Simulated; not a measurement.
Results of a calculation; reference values are marked as such.
Initial-state core-level shifts of neutral copernicium when its valence configuration changes from [Rn] 5f14 6d10 7s2. Code: a radial shooting solver on a logarithmic mesh with Libxc functionals. Model: Dirac Kohn-Sham, PBE, spin-unpolarised, spherical densities, finite nucleus; open shells fill j = l - 1/2 first; Fermi nuclear charge, rms radius 6.07 fm (estimated from 0.836 A^(1/3) + 0.57 fm). Shifts are changes of the shell-averaged eigenvalues in eV (positive: less bound); the change of the density at the nucleus, which sets a Mossbauer isomer shift, is in e/bohr^3, on a base of 3.499e+07.

\begin{tabular}{lrrrrr}
valence & 1s & 4p & 5p & 6p & density at nucleus \\ \hline
5f13 6d10 7s2 7p1 & -11.202 & -12.443 & -11.306 & -5.753 & +1600 \\
5f12 6d10 7s2 7p2 & -22.743 & -25.275 & -22.869 & -11.568 & +3339 \\
5f14 6d10 7p2 & -2.587 & -2.558 & -2.557 & -2.532 & -2931 \\
5f14 6d10 7s1 7p1 & -1.357 & -1.339 & -1.339 & -1.330 & -1426 \\
5f13.5 6d10 7s2 7p0.5 & -5.556 & -6.170 & -5.617 & -2.866 & +782 \\
5f12 6d9.5 7s2 7p2.5 & -25.211 & -27.795 & -25.368 & -13.907 & +3621 \\
5f12 6d7.5 7s2 7p4.5 & -34.588 & -37.382 & -34.833 & -22.541 & +4708 \\
5f14 6d9 7s2 7p1 & -2.876 & -3.014 & -3.000 & -2.799 & +515 \\
\end{tabular}

Run times: 9 timed runs behind this took 0.19 to 0.21 s of wall time each (median 0.21 s), on one thread (processor not recorded).
